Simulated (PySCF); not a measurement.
# How methods differ on the ionisation energy of Db⁹⁹⁺

Db⁹⁹⁺ [He] 2s2 2p2 [2p1/2^2, M_J = 0] → Db¹⁰⁰⁺ [He] 2s2 2p1 [2p1/2^1, M_J = 1/2], as a difference of total energies. Calculation: PySCF 2.14, in an uncontracted even-tempered set (16 s from 110 bohr⁻², ratio 2.4; 14 p from 150 bohr⁻², ratio 2.4; 5 d from 470 bohr⁻², ratio 2.6; 4 f from 710 bohr⁻², ratio 2.6); the two-component X2C-1e Hamiltonian. Correlated levels: nothing frozen; the 26 highest virtual spinors dropped. "Screened" scales the spin-orbit matrix elements by Boettger's factors to mimic the two-electron term; Breit and QED terms are absent.

```tsv
method	ionisation energy (eV)
GHF (spin-free)	37888.2
GMP2 (spin-free)	37889.1
GHF (screened spin-orbit)	43874.9
GMP2 (screened spin-orbit)	43877.2
```

**Question.** How much does correlation contribute at GMP2 (screened spin-orbit)?

**Answer.** 43877.2 − (43874.9) = 2.3 eV, measured against GHF (screened spin-orbit).

For this ion Breit and QED terms and the two-electron picture change, all absent here, outweigh the correlation shift from GHF to GMP2.

The spin-free rows relax to the high-spin LS determinant and lack the spin-orbit shift.

The labels give the starting determinants; with spin-orbit coupling the two ends relaxed to ⟨J²⟩ = 0.00, ⟨L²⟩ = 1.33, ⟨S²⟩ = 1.33 and ⟨J²⟩ = 0.75, ⟨L²⟩ = 2.00, ⟨S²⟩ = 0.75.

For comparison: 43800 ± 500 eV (theoretical estimate listed by NIST; NIST Atomic Spectra Database, ionization energies).
